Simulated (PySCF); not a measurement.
Choosing a molecule for a target property.

Each SMILES stands for a single optimised conformer of the isolated species, non-relativistic unless stated; the electronic structure was computed with PySCF and density fitting.

Dipoles, sizes and rotational constants follow the conformer. The torsions of the flexible species, by atom-mapped SMILES:
- `[CH3:1][n:2]1[cH:3][c:4]([C:5]([F:6])([F:7])[F:8])[n:9][n:10]1`: C3–C4–C5–F6 165°
- `[CH3:1][n:2]1[n:3][n:4][cH:5][c:6]1[C:7]([F:8])([F:9])[F:10]`: C5–C6–C7–F8 0°
- `[CH3:1][n:2]1[n:3][cH:4][c:5]([C:6]([F:7])([F:8])[F:9])[n:10]1`: C4–C5–C6–F7 0°
- `[CH3:1][CH2:2][CH2:3][C:4]([NH2:5])=[O:6]`: C1–C2–C3–C4 180°, C2–C3–C4–N5 180°, H–N5–C4–C3 0°, H–N5–C4–C3 180°
- `[CH3:1][CH:2]([CH3:3])[C:4]([NH2:5])=[O:6]`: C1–C2–C4–N5 85°, H–N5–C4–C2 -177°, H–N5–C4–C2 1°
- `[CH3:1][CH2:2][C:3](=[O:4])[NH:5][CH3:6]`: C1–C2–C3–O4 0°, C2–C3–N5–C6 180°

Problem. Wanted: lowest singlet excitation above 6 eV (TDDFT B3LYP/def2-SVPD) and HOMO–LUMO gap above 6.7 eV (B3LYP/def2-SVPD), at GFN2-xTB geometries. Which candidate meets both?
A. `FC(c1nnn(c1)C)(F)F`
B. `CCCC(N)=O`
C. `CN1N=CC(C(F)(F)F)=N1`
D. `Cn1nncc1C(F)(F)F`

Solution. C. Computed values:
| species | lowest singlet excitation | HOMO–LUMO gap |
| --- | --- | --- |
| Cn1nncc1C(F)(F)F | 5.26 eV | 6.56 eV |
| FC(c1nnn(c1)C)(F)F | 5.59 eV | 6.89 eV |
| CCCC(N)=O | 5.70 eV | 7.36 eV |
| CN1N=CC(C(F)(F)F)=N1 | 6.15 eV | 7.06 eV |

Problem. Wanted: smallest rotational constant between 0.8 GHz and 1.7 GHz (GFN2-xTB) and electronic spatial extent ⟨r²⟩ about the centre of nuclear charge above 1000 bohr² (B3LYP/def2-SVPD), at GFN2-xTB geometries. Which candidate meets both?
A. `CC(C)C(N)=O`
B. `Cn1cc(C(F)(F)F)nn1`
C. `n1(C)c(C(F)(F)F)cnn1`
D. `CCCC(N)=O`
E. `CCC(=O)NC`

Solution. C. Computed values:
```csv
species,smallest rotational constant,electronic spatial extent ⟨r²⟩ about the centre of nuclear charge
Cn1cc(C(F)(F)F)nn1,0.745 GHz,1475 bohr²
n1(C)c(C(F)(F)F)cnn1,0.904 GHz,1239 bohr²
CCCC(N)=O,1.582 GHz,771 bohr²
CCC(=O)NC,1.758 GHz,722 bohr²
CC(C)C(N)=O,2.330 GHz,613 bohr²
```

Problem. Wanted: dipole moment above 3.6 D (B3LYP/def2-SVPD) and lowest triplet excitation (Tamm–Dancoff) below 5.1 eV (TDA B3LYP/def2-SVPD), at GFN2-xTB geometries. Which candidate meets both?
A. `Cn1cc(C(F)(F)F)nn1`
B. `n1c(cnn1C)C(F)(F)F`
C. `Cn1nncc1C(F)(F)F`
D. `CC(C)C(N)=O`

Solution. A. Computed values:
```csv
species,dipole moment,lowest triplet excitation (Tamm–Dancoff)
Cn1nncc1C(F)(F)F,2.38 D,4.57 eV
n1c(cnn1C)C(F)(F)F,3.33 D,4.96 eV
CC(C)C(N)=O,3.77 D,5.21 eV
Cn1cc(C(F)(F)F)nn1,5.93 D,4.78 eV
```

Run times: 6 timed runs behind this (TDDFT B3LYP/def2-SVPD; inputs of 14 to 15 atoms) needed 28 s to 2.6 min of wall time each (median 65 s), on one thread of Intel Xeon at 2.5 GHz (where recorded). Some hosts were shared with other jobs, which can slow a run.
